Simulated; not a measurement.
cis-NiI2(PMe2H)2 (C₄H₁₄I₂NiP₂). The state is a singlet with charge 0. Geometry r2SCAN-D4/def2-SVP, basis def2-TZVP.

| run | HOMO (eV) | LUMO (eV) |
| --- | --- | --- |
| A | -4.91 | -3.00 |
| B | -5.09 | -3.23 |
| C | -5.85 | -2.01 |
| D | -5.11 | -2.92 |
| E | -5.62 | -2.25 |

In the def2 sets I takes a core potential; there is no spin–orbit coupling. B3LYP takes the VWN-RPA correlation. The order of the spin states hangs on the level: the triplet lies 0.16 eV below the singlet at PBE0-D4/def2-TZVP, but 0.37 eV above it at PBE-D4/def2-TZVP.

Question: The runs used B3LYP, LDA (SPW92), PBE, PBE0, r2SCAN. Estimate which is which.

Answer: A PBE (0 % exact exchange); B LDA (SPW92) (0 % exact exchange); C PBE0 (25 % exact exchange); D r2SCAN (0 % exact exchange); E B3LYP (20 % exact exchange). Exact exchange lowers occupied and raises empty levels; among semilocal functionals meta-GGAs tend to open the gap a little, and such runs are hard to tell apart. The gap grows from 1.87 eV (LDA (SPW92)) to 3.84 eV (PBE0). The restricted singlet is unstable towards broken spin symmetry in Hartree–Fock (as tested in another run); at PBE-D4/def2-TZVP, LDA (SPW92)/def2-TZVP, PBE0-D4/def2-TZVP, r2SCAN-D4/def2-TZVP and others this wasn't settled.

Timing: 5 timed runs behind this (inputs of 23 atoms) took 12 to 52 s of wall time each (median 28 s), on 6 threads of Intel Xeon at 2.5 GHz. For example: PBE-D4/def2-TZVP single point, 26 s; r2SCAN-D4/def2-TZVP single point, 28 s; PBE0-D4/def2-TZVP single point, 52 s. The times give a sense of scale, and aren't a controlled comparison. The hosts were shared, and the program was a development build.
